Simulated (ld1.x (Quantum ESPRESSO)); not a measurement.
**Building the ultrasoft potential for Rn (BLYP, scalar-relativistic).**

ld1.x (Quantum ESPRESSO) 7.5 input, shortened:

```
&input
   title='Rn', zed=86., rel=1, dft='BLYP', iswitch=3,
   config='[Xe] 4f14 5d10 6s2 6p5'
 /
 &inputp
   pseudotype=3, tm=.true., lloc=-2, rcloc=1.30,
   nlcc=.true., new_core_ps=.true.,
   which_augfun='PSQ', rmatch_augfun_nc=.true.
 /
6
5S  1  0   2.00   0.00  0.95  1.00  0.0
6S  2  0   2.00   0.00  0.95  1.00  0.0
5P  2  1   6.00   0.00  1.30  1.70  0.0
6P  3  1   5.00   0.00  1.30  1.70  0.0
5D  3  2  10.00   0.00  1.35  1.45  0.0
5D  3  2   0.00  -2.20  1.35  1.45  0.0
 &test
   configts(1)='5s2 5p6 5d10 6s2 6p5'
 /
```

All-electron outer shells of the reference configuration (BLYP, scalar-relativistic, ld1.x):

```
shell  level (eV)  outermost node (bohr)  outermost maximum (bohr)
   4f     -225.84                      –                      0.32
   5s     -210.87                   0.42                      0.72
   5p     -136.93                   0.45                      0.81
   5d      -55.38                   0.48                      0.94
   6s      -30.64                   0.90                      1.64
   6p      -15.77                   1.04                      2.03
```

Calculated quality:

```json
{
  "Cutoffs needed": "80 Ry and 140 Ry (the cutoffs (Ry, on a coarse ladder) from which the occupation-weighted sum of valence levels, in a spherical-Bessel basis at the reference potential, stays within 10 and 1 mRy of its value at 400 Ry)",
  "Ghost test": "no extra level below or beside the all-electron valence levels (s, p, d, f tested) (spherical-Bessel basis up to 400 Ry, 20 bohr box)",
  "Configuration tests": "test run stopped at test 4 of 7 (negative rho), 2 before it not solved; not counted: 5s2 5p6 5d10 6s2 6p4 (converged, but collapsed or in another state, printed error -122 eV); 5s2 5p6 5d10 6s2 6p3 (converged, but collapsed or in another state, printed error -102 eV)",
  "Lowest eigenvalue of the overlap operator": "0.17 (s channel)",
  "Density cutoff estimated by the generator": "384 Ry"
}
```

Generation and tests took about 5.6 s on one core of a shared server CPU.
